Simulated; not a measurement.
Results of a calculation; reference values are marked as such.
Be, 4 electrons, occupied as [He] 2s2.

Code: a radial shooting solver on a logarithmic mesh with Libxc functionals. Model: non-relativistic Kohn-Sham, XLYP, spin-polarised, spherical densities, point nucleus.

Energy parts (eV):
total: -399.494
kinetic: 397.822
electron-nucleus: -917.320
Hartree: 195.498
exchange-correlation: -75.495

Orbitals (lengths in bohr, moments of r in powers of bohr):
1s: occ. 2; eigenvalue (eV) -106.7409; <r^2> 0.2418; <r^4> 0.1585; <1/r> 3.665
2s: occ. 2; eigenvalue (eV) -5.4975; <r^2> 8.211; <r^4> 131.9; <1/r> 0.5494

The highest occupied level is 2s at -5.498 eV. Summed over all electrons, <r^2> = 16.91 bohr^2, which gives a Langevin (diamagnetic) susceptibility term of -13.4 x 10^-6 cm^3/mol. The electron density at the nucleus is 36.03 e/bohr^3. Virial ratio -V/T = 2.00420.

Time and hardware: the calculation behind this took 0.05 s of wall time on one thread (processor not recorded).
